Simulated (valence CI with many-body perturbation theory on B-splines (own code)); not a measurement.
# Ladder of approximations for Og³⁵⁺

Calculated by configuration interaction combined with many-body perturbation theory (CI+MBPT): five valence electrons over a frozen Dirac-Fock core [Xe] 4f14 5d10, a basis of 7 s, 7 p, 7 d, 7 f, 4 g, 2 h functions for each j, with the one-electron correlation potential Σ1 (screened to all orders), the two-electron term Σ2, the three-electron term Σ3, Breit, model QED; selected single and double excitations, second order for the rest, scaled by the run's own slope (own B-spline code, finite nucleus).

No measured spectrum was set against this ion. As an estimate, large intervals hold to a few tenths of a per cent, small ones and those within an open d or f shell to about a per cent. Core correlation moves these levels by up to 20000 cm⁻¹, and in measured spectra 5 to 20 % of such shifts remained as error; rates that hang on mixing are uncertain with them. Among the levels kept, up to 370 cm⁻¹ of a level comes from second order outside the variational space, and about a tenth of that is noise between levels of different J, which matters for small intervals. The start configuration was taken from a lighter ion of the sequence.

Each rung adds one term. CI alone is the Dirac-Coulomb CI over the frozen core; QED comes last and gives the full result, which names the levels. Energies are above (5f5/2^5) J=5/2 on the same rung, in eV.

Levels are named by their leading jj configuration (3d3/2^4 stands for four electrons in 3d with j = 3/2), which in mixed levels can hold well under half, so a name can repeat and another be missing. Letters in brackets count levels of one name in rising energy.

```tsv
Level	CI alone	+ Σ1	+ Σ2	+ Σ3	+ Breit	Full
(5f5/2^4 5f7/2) J=7/2 [a]	9.921	10.111	10.286	10.312	10.021	10.066
(5f5/2^4 5f7/2) J=5/2 [a]	10.638	10.826	10.969	10.980	10.705	10.749
(5f5/2^4 5f7/2) J=3/2 [a]	11.041	11.230	11.419	11.433	11.162	11.206
(5f5/2^4 5f7/2) J=1/2	12.108	12.304	12.497	12.485	12.197	12.243
(5f5/2^4 5f7/2) J=15/2	13.392	13.578	13.436	13.397	12.965	13.009
(5f5/2^4 5f7/2) J=9/2 [a]	13.195	13.397	13.457	13.462	13.110	13.157
(5f5/2^4 5f7/2) J=11/2 [a]	14.119	14.317	14.230	14.233	13.864	13.910
(5f5/2^4 5f7/2) J=13/2	14.723	14.921	14.736	14.713	14.304	14.350
(5f5/2^4 5f7/2) J=7/2 [b]	15.004	15.221	15.224	15.233	14.890	14.940
(5f5/2^4 6s) J=7/2	11.231	10.881	13.080	13.192	14.126	15.175
(5f5/2^4 5f7/2) J=9/2 [b]	16.546	16.761	16.596	16.600	16.242	16.292
(5f5/2^4 6s) J=9/2	12.974	12.622	15.008	15.085	16.008	17.052
(5f5/2^4 5f7/2) J=5/2 [b]	17.175	17.384	17.245	17.309	17.017	17.065
(5f5/2^4 5f7/2) J=11/2 [b]	18.215	18.432	18.155	18.197	17.822	17.872
(5f5/2^4 5f7/2) J=3/2 [b]	18.391	18.594	18.313	18.425	18.143	18.190
(5f5/2^4 6s) J=3/2	14.592	14.237	16.366	16.516	17.502	18.548
(5f5/2^4 6s) J=5/2	15.233	14.881	17.127	17.257	18.225	19.270
(5f5/2^3 5f7/2^2) J=9/2 [a]	21.835	22.197	22.510	22.529	21.971	22.058
(5f5/2^3 5f7/2^2) J=5/2 [a]	22.220	22.595	22.970	22.970	22.425	22.515
(5f5/2^3 5f7/2^2) J=3/2 [a]	22.890	23.268	23.700	23.716	23.167	23.257
(5f5/2^3 5f7/2^2) J=7/2 [a]	23.144	23.501	23.733	23.682	23.183	23.266
(5f5/2^3 5f7/2^2) J=15/2 [a]	23.464	23.842	23.977	23.969	23.268	23.357
(5f5/2^3 5f7/2^2) J=11/2 [a]	23.335	23.717	23.909	23.922	23.291	23.381
(5f5/2^4 5f7/2) J=7/2 [c]	23.729	23.966	23.582	23.721	23.371	23.428
(5f5/2^3 5f7/2^2) J=1/2	23.180	23.551	23.960	23.957	23.433	23.519
(5f5/2^3 5f7/2^2) J=13/2 [a]	23.959	24.344	24.450	24.453	23.783	23.873
(5f5/2^3 5f7/2^2) J=17/2 [a]	24.727	25.102	25.039	25.025	24.284	24.372
(5f5/2^3 5f7/2^2) J=5/2 [b]	24.559	24.919	25.090	25.105	24.585	24.670
(5f5/2^3 5f7/2^2) J=7/2 [b]	24.930	25.314	25.553	25.563	24.965	25.054
(5f5/2^4 6s) J=1/2	21.319	20.981	22.998	23.136	24.148	25.196
(5f5/2^3 5f7/2^2) J=9/2 [b]	25.288	25.665	25.735	25.750	25.152	25.241
```

How does the ionisation energy move along the ladder, and which term matters most?

CI alone 1086.4, + Σ1 1089.5, + Σ2 1094.7, + Σ3 1094.5, + Breit 1094.1, + QED 1094.2 eV. The largest step is Σ2, 5.1 eV.

The calculation behind this took 22 min on one thread of Intel Xeon at 2.3 GHz. The host was shared with other jobs, which can slow a run.
